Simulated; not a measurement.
All-electron atom: Ne5+ in [He] 2s2 2p1.

Method: Dirac Kohn-Sham, revPBE, spin-unpolarised, spherical densities, finite nucleus; open shells are shared between the two j in proportion to 2j + 1; Fermi nuclear charge, rms radius 3.0055 fm; computed with a radial shooting solver on a logarithmic mesh with Libxc functionals.

Energy parts (hartree):
| part | energy |
|---|---|
| total | -116.14568 |
| kinetic | 116.31242 |
| electron-nucleus | -252.16009 |
| Hartree | 28.34906 |
| exchange-correlation | -8.64708 |

Orbitals (lengths in bohr, moments of r in powers of bohr):
orbital      occ.  eigenvalue (hartree)    <r^2>
1s1/2           2             -36.57597  0.03328
2s1/2           2              -5.91246   0.6339
2p1/2    0.333333              -5.16198   0.5440
2p3/2    0.666667              -5.15469   0.5456

The highest occupied level is 2p3/2 at -140.27 eV. For comparison, the ionisation energy in NIST's Atomic Spectra Database is 157.93 eV (measured). In exact Kohn-Sham theory the highest level is minus the ionisation energy, but local and semilocal functionals leave it too shallow, through self-interaction and a potential that decays too fast; potentials with the right tail come closer. The electron density at the nucleus is 668 e/bohr^3. Summed over all electrons, <r^2> = 1.879 bohr^2, which gives a Langevin (diamagnetic) susceptibility term of -1.49 x 10^-6 cm^3/mol. The density falls to 0.001 e/bohr^3 at r = 1.87 bohr.

Run on one thread of a shared host, so times are rough (Arm Neoverse V2): 0.04 s of CPU time, 0.04 s wall, 13 iterations on 2189 mesh points.

Beside tabulated values, note that spin-unpolarised runs miss the spin-polarisation part of the exchange energy of open shells.
